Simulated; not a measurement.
`C[SiH](F)[SiH2]Cl` → `C[SiH2]Cl` + `F[SiH]` at 700 K and 1 bar (silylene formation by 1,1-elimination).

Isolated molecules relaxed with PBE0-D4/def2-TZVP; ΔE leaves out vibrations. CCSD(T)/CBS adds triple-zeta CCSD(T) − MP2 to the extrapolated MP2 energy (def2 sets, frozen cores). This one scheme is used for every species. One conformer a species, not always the lowest.

```tsv
species	CCSD(T)/CBS energy (Eh)	H − E (kJ/mol)	S (J/(mol·K))
`C[SiH](F)[SiH2]Cl`	-1179.51385	265.7	516.5
`C[SiH2]Cl`	-789.97638	201.9	383.2
`F[SiH]`	-389.46371	50.0	276.0
```

H − E and S are ideal-gas, rigid-rotor, harmonic terms from PBE0-D4/def2-TZVP, for one conformer and one mirror image of each species. 1 Eh = 2625.50 kJ/mol, R = 8.31446 J/(mol·K).

Task: By hand: ΔE, ΔH, ΔS and ΔG.

Result: ΔE = (-789.97638) + (-389.46371) − (-1179.51385) = 0.07376 Eh = 193.7 kJ/mol. Δ(H − E) = 201.9 + 50.0 − 265.7 = -13.8, so ΔH = 179.9 kJ/mol. ΔS = 383.2 + 276.0 − 516.5 = 142.7 J/(mol·K). ΔG = 179.9 − 700 × (142.7)/1000 = 80.0 kJ/mol.

Task: By hand: the equilibrium constant, and the temperature at which ΔG would vanish if ΔH and ΔS stayed fixed.

Result: log₁₀ K = −ΔG/(RT ln 10) = -6.0. ΔG = 0 at ΔH/ΔS = 1261 K.

The number of gas molecules changes by +1, which sets the sign of ΔS. A doubt of 5 kJ/mol in ΔE shifts log₁₀ K by 0.4 here. Other conformers and mirror images would add mixing entropy, several J/(mol·K) or more a flexible species. Modes under 60 cm⁻¹, often nearly free rotors, make the harmonic entropy too high. These are equilibria of isolated gas molecules and say nothing of rates. Largest T1 diagnostic: 0.015 (customary marks: 0.02 for closed shells, 0.045 for open ones).

Wall-clock times of runs on species here (3 to 11 atoms): PBE0-D4/def2-TZVP relaxation (3 runs), 3 to 30 s each; PBE0-D4/def2-TZVP vibrational analysis (3 runs), 3.7 s to 2.2 min each. They ran on 2 to 4 threads of Intel Xeon at 2.8 GHz (where recorded). Some hosts were shared, so the times are rough. The program was a development build.
